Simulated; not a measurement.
Lr VI, configuration [Rn] 5f12.

All-electron calculation, Dirac Kohn-Sham, LB94 model potential, spin-unpolarised, spherical densities, finite nucleus; open shells fill j = l - 1/2 first; Fermi nuclear charge, rms radius 5.95 fm (estimated from 0.836 A^(1/3) + 0.57 fm). Program: a radial shooting solver on a logarithmic mesh with Libxc functionals.

Energy parts (eV):
| part | energy |
|---|---|
| kinetic | 1354731.39 |
| electron-nucleus | -2735573.72 |
| Hartree | 370539.83 |
(The LB94 potential has no energy functional, so no total or exchange-correlation energy is given.)

Orbitals (lengths in bohr, moments of r in powers of bohr; <r^-3> diverges for s and p1/2; r(max) is where P^2 peaks):
| orbital | occ. | eigenvalue (eV) | r(max) | <r^-3> | <r^4> | <r> |
|---|---|---|---|---|---|---|
| 1s1/2 | 2 | -153776.6 | 0.006489 | - | 1.041e-07 | 0.01142 |
| 2s1/2 | 2 | -30124.14 | 0.04040 | - | 0.00001322 | 0.04696 |
| 2p1/2 | 2 | -29246.74 | 0.02763 | - | 7.201e-06 | 0.03723 |
| 2p3/2 | 4 | -22368.05 | 0.03816 | 53990 | 0.00001708 | 0.04910 |
| 3s1/2 | 2 | -7928.461 | 0.1150 | - | 0.0004704 | 0.1232 |
| 3p1/2 | 2 | -7507.734 | 0.1055 | - | 0.0003875 | 0.1147 |
| 3p3/2 | 4 | -5878.286 | 0.1260 | 14080 | 0.0007227 | 0.1358 |
| 3d3/2 | 4 | -5209.162 | 0.09597 | 2538 | 0.0004439 | 0.1163 |
| 3d5/2 | 6 | -4903.658 | 0.1013 | 1809 | 0.0005253 | 0.1223 |
| 4s1/2 | 2 | -2202.347 | 0.2550 | - | 0.009102 | 0.2656 |
| 4p1/2 | 2 | -2002.895 | 0.2497 | - | 0.008949 | 0.2618 |
| 4p3/2 | 4 | -1556.734 | 0.2883 | 3928 | 0.01542 | 0.3016 |
| 4d3/2 | 4 | -1239.749 | 0.2747 | 683.3 | 0.01516 | 0.2944 |
| 4d5/2 | 6 | -1161.905 | 0.2852 | 471.4 | 0.01742 | 0.3055 |
| 4f5/2 | 6 | -744.9893 | 0.2363 | 124.6 | 0.01553 | 0.2866 |
| 4f7/2 | 8 | -722.8809 | 0.2408 | 114.6 | 0.01658 | 0.2919 |
| 5s1/2 | 2 | -570.8495 | 0.5136 | - | 0.1421 | 0.5337 |
| 5p1/2 | 2 | -486.3585 | 0.5218 | - | 0.1608 | 0.5470 |
| 5p3/2 | 4 | -365.6704 | 0.5986 | 1046 | 0.2836 | 0.6309 |
| 5d3/2 | 4 | -241.4275 | 0.6293 | 158.7 | 0.4168 | 0.6827 |
| 5d5/2 | 6 | -223.7882 | 0.6527 | 106.7 | 0.4884 | 0.7103 |
| 6s1/2 | 2 | -140.1156 | 1.057 | - | 2.979 | 1.141 |
| 6p1/2 | 2 | -112.9127 | 1.129 | - | 4.273 | 1.241 |
| 6p3/2 | 4 | -91.0656 | 1.330 | 181.0 | 8.154 | 1.463 |
| 5f5/2 | 6 | -84.4993 | 0.7468 | 17.43 | 1.767 | 0.9148 |
| 5f7/2 | 6 | -81.5418 | 0.7619 | 15.61 | 1.965 | 0.9381 |

The highest occupied level is 5f7/2 at -81.542 eV. The electron density at the nucleus is 1.577e+07 e/bohr^3. The density falls to 0.001 e/bohr^3 at r = 2.96 bohr. Summed over all electrons, <r^2> = 40.21 bohr^2, which gives a Langevin (diamagnetic) susceptibility term of -31.8 x 10^-6 cm^3/mol.

The calculation behind this took 0.25 s of wall time on one thread (processor not recorded).
